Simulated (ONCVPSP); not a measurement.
Pu ONCV: all-electron and pseudo phase curves

| Item | Value |
| --- | --- |
| Element | Pu (Z = 94) |
| Generator | ONCVPSP 4.0.1 |
| Type | optimised norm-conserving Vanderbilt (ONCV) |
| Functional | PBEsol |
| Relativity | scalar-relativistic |
| Frozen core | [Xe] 4f14 5d10 |
| Valence charge | 16 |
| Reference configuration | 5f6 6s2 6p6 7s2 |
| Partial waves | 6s+7s: rc 2.20 bohr, ncon 4, nbas 7, qcut 6.2 1/bohr, 2 projectors; 6p: rc 1.90 bohr, ncon 4, nbas 7, qcut 5 1/bohr, 2 projectors, debl 2.6 Ha; d scattering state at 0.25 Ha: rc 2.25 bohr, ncon 4, nbas 7, qcut 4.8 1/bohr, 2 projectors, debl 3.8 Ha; 5f: rc 1.75 bohr, ncon 4, nbas 9, qcut 8.1 1/bohr, 3 projectors, debl 1.9 Ha |
| Local potential | polynomial inside 1.60 bohr (lpopt 5, dvloc0 4 Ha) |
| Core correction | Teter function, fcfact 4.75, rcfact 1.05 |

In the d channel the program set the typed energies aside and used 0.050, 3.850 Ha.

The phase is arctan(r·R′/R) of the radial function R(r), unwrapped; energies in Ha, scanned from -3 to 5 Ha. A pole is an energy at which the radial function vanishes at the test radius. The pseudo phase is shifted by a multiple of π to meet the all-electron one at the reference energy, and phase errors are pseudo minus all-electron; the curves can meet again beyond the range given. Levels narrower than the energy grid can be missing from the lists of poles.

**Question.** For each channel, where are the poles, and over which energies does the pseudopotential scatter like the atom?

**Answer.**

| channel | radius (bohr) | reference energy (Ha) | poles, all-electron | poles, pseudo | unbroken range about the reference energy with phases within 0.05 rad | phase error 1 Ha above the reference energy (rad) |
| --- | --- | --- | --- | --- | --- | --- |
| s | 2.23 | -0.14 | -1.51, 4.17 | -1.51, 4.05 | below 4.9 | -0.001 |
| p | 1.93 | -0.82 | 0.69 | 0.69 | below 3.8 | -0.000 |
| d | 2.28 | 0.05 | 1.54 | 1.53 | the whole range | -0.001 |
| f | 1.77 | -0.07 | 0.56 | 0.56 | the whole range | +0.000 |

Phases in the p channel:

| E (Ha) | all-electron | pseudo |
| --- | --- | --- |
| -2.98 | 1.153 | 1.153 |
| -2.76 | 1.105 | 1.104 |
| -2.54 | 1.040 | 1.038 |
| -2.32 | 0.947 | 0.946 |
| -2.10 | 0.809 | 0.808 |
| -1.88 | 0.591 | 0.589 |
| -1.66 | 0.241 | 0.239 |
| -1.44 | -0.236 | -0.237 |
| -1.22 | -0.680 | -0.680 |
| -1.00 | -0.979 | -0.979 |
| -0.78 | -1.165 | -1.165 |
| -0.56 | -1.285 | -1.285 |
| -0.34 | -1.369 | -1.369 |
| -0.12 | -1.430 | -1.431 |
| 0.10 | -1.478 | -1.478 |
| 0.32 | -1.517 | -1.517 |
| 0.54 | -1.550 | -1.550 |
| 0.76 | -1.579 | -1.579 |
| 0.98 | -1.606 | -1.606 |
| 1.20 | -1.631 | -1.631 |
| 1.42 | -1.656 | -1.656 |
| 1.64 | -1.681 | -1.681 |
| 1.86 | -1.707 | -1.707 |
| 2.08 | -1.736 | -1.736 |
| 2.30 | -1.768 | -1.768 |
| 2.52 | -1.806 | -1.806 |
| 2.74 | -1.852 | -1.853 |
| 2.96 | -1.911 | -1.913 |
| 3.18 | -1.990 | -1.994 |
| 3.40 | -2.102 | -2.114 |
| 3.62 | -2.275 | -2.301 |
| 3.84 | -2.554 | -2.613 |
| 4.06 | -2.983 | -3.093 |
| 4.28 | -3.476 | -3.604 |
| 4.50 | -3.853 | -3.959 |
| 4.72 | -4.089 | -4.172 |
| 4.94 | -4.237 | -4.304 |

Run time: the ONCVPSP run behind this needed 6.1 s of wall time on one thread (processor not recorded).
